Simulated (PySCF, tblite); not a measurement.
Isomers of C6H10O3Si, one GFN2-xTB conformer each. Single-point energies are computed at PBE0/pcSseg-1 (PySCF, gas phase, no added dispersion term), electronic only.

```json
{"SMILES": "O=C[C@@H]1C[SiH2][C@@H](C(=O)O)C1", "GFN2-xTB relative energy (kJ/mol)": "126.9"}
{"SMILES": "C#C[C@@H]1C[C@H]1O[Si](C)(O)O", "GFN2-xTB relative energy (kJ/mol)": "0.0"}
```

Conformers: `[O:1]=[CH:2][C@@H:3]1[CH2:4][SiH2:5][C@@H:6]([C:7](=[O:8])[OH:9])[CH2:10]1` with O1–C2–C3–C4 6°, Si5–C6–C7–O8 94°, C6–C7–O9–H 178°, C2–C3–C4–Si5 -159°, C3–C4–Si5–C6 14°, C4–Si5–C6–C7 -107°, Si5–C6–C10–C3 -36°; `[CH:1]#[C:2][C@@H:3]1[CH2:4][C@H:5]1[O:6][Si:7]([CH3:8])([OH:9])[OH:10]` with C4–C5–O6–Si7 157°, C5–O6–Si7–C8 -69°, O6–Si7–O9–H -26°, O6–Si7–O10–H 175°.

Task: What does PBE0/pcSseg-1 give for the same structures?

Result: 
| SMILES | PBE0/pcSseg-1 E (Eh) | PBE0/pcSseg-1 (kJ/mol) | GFN2-xTB (kJ/mol) | point group |
| --- | --- | --- | --- | --- |
| C#C[C@@H]1C[C@H]1O[Si](C)(O)O | -749.16619 | 0.0 | 0.0 | C1 |
| O=C[C@@H]1C[SiH2][C@@H](C(=O)O)C1 | -749.14789 | 48.0 | 126.9 | C1 |

Both levels put the same isomer lowest. As drawn, the lower has a three-membered ring, a C≡C bond and an Si–O bond, which the higher lacks; the higher has a C=O bond and a C(=O)–O unit, which the lower lacks.

Task: Which frontier levels, dipoles and rotational constants go with these structures?

Result: 
```csv
SMILES,"HOMO (eV, PBE0/pcSseg-1)",LUMO (eV),dipole (D),"A, B, C (MHz)"
C#C[C@@H]1C[C@H]1O[Si](C)(O)O,-7.07,0.97,0.69,"2062, 642.8, 584.7"
O=C[C@@H]1C[SiH2][C@@H](C(=O)O)C1,-7.39,-0.64,2.82,"2136, 744.5, 619.2"
```

Task: What happens when harmonic zero-point energies from GFN2-xTB frequencies are added?

Result: 
| SMILES | ZPE (kJ/mol) | electronic (kJ/mol) | with ZPE (kJ/mol) |
| --- | --- | --- | --- |
| C#C[C@@H]1C[C@H]1O[Si](C)(O)O | 388.7 | 0.0 | 0.0 |
| O=C[C@@H]1C[SiH2][C@@H](C(=O)O)C1 | 389.9 | 48.0 | 49.3 |

The zero-point energies span 1.2 kJ/mol. The order is unchanged.

Wall time of the runs with 20 atoms in the input: PBE0/pcSseg-1 NMR shielding in PySCF (2 runs), 78 to 93 s each. They ran on one thread of Arm Neoverse N1 or Arm Neoverse V1. Each time covers all that its run computed. The hosts were shared with other jobs, which can slow a run.
